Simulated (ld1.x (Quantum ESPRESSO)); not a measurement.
# Pseudopotential generation for americium (Am): TM, PBEsol, scalar-relativistic.

americium, norm-conserving Troullier–Martins (Kleinman–Bylander form), made with ld1.x (Quantum ESPRESSO) 7.5 (PBEsol, scalar-relativistic). Core [Rn] 5f6, reference 6d1 7s2 7p0. Waves: 7s (bound): rc 3.15 bohr; 7p (bound, empty): rc 3.95 bohr; 6d (bound): rc 2.30 bohr. Local part: all-electron potential smoothed inside 3.35 bohr (lloc = -1). Core correction: Bessel-smoothed model core inside 1.75 bohr.

All-electron outer shells of the reference configuration (PBEsol, scalar-relativistic, ld1.x):

```
shell  level (eV)  outermost node (bohr)  outermost maximum (bohr)
   6p      -25.36                   0.83                      1.50
   5f       -6.01                   0.41                      0.95
   7s       -4.48                   1.64                      3.31
   6d       -2.13                   1.00                      2.27
   7p       -1.09                   2.09                      4.81
```

Problem. Estimate the cutoffs (Ry, on a coarse ladder) from which the occupation-weighted sum of valence levels, in a spherical-Bessel basis at the reference potential, stays within 10 and 1 mRy of its value at 400 Ry.

Solution. 10 Ry and 18 Ry.

Problem. What does a ghost test show?

Solution. No extra level below or beside the all-electron valence levels (s, p, d, f tested). The logarithmic derivative shows an extra or strongly shifted pseudo pole above the reference energy (s near 0.42 Ry, p near 1.58 Ry).

Problem. Which valence shell sets the plane-wave cutoff?

Solution. 6d: its level needs 12 Ry to come within 1 mRy, against 8 Ry for 7s.

Problem. Tests: 6d1 7s1 7p0; 6d1 7s0 7p0; 6d1 7s1.5 7p0; 6d0 7s2 7p1; 6d1 7s1 7p1; 6d2 7s1 7p0; 6d2 7s0 7p0. Which has the largest error in its energy relative to the reference configuration, and how large is it?

Solution. 6d1 7s0 7p0, with -141 meV (all-electron minus pseudo) on +19.69 eV.

Time and hardware: the run behind this needed 3.9 s of wall time on one thread (processor not recorded).
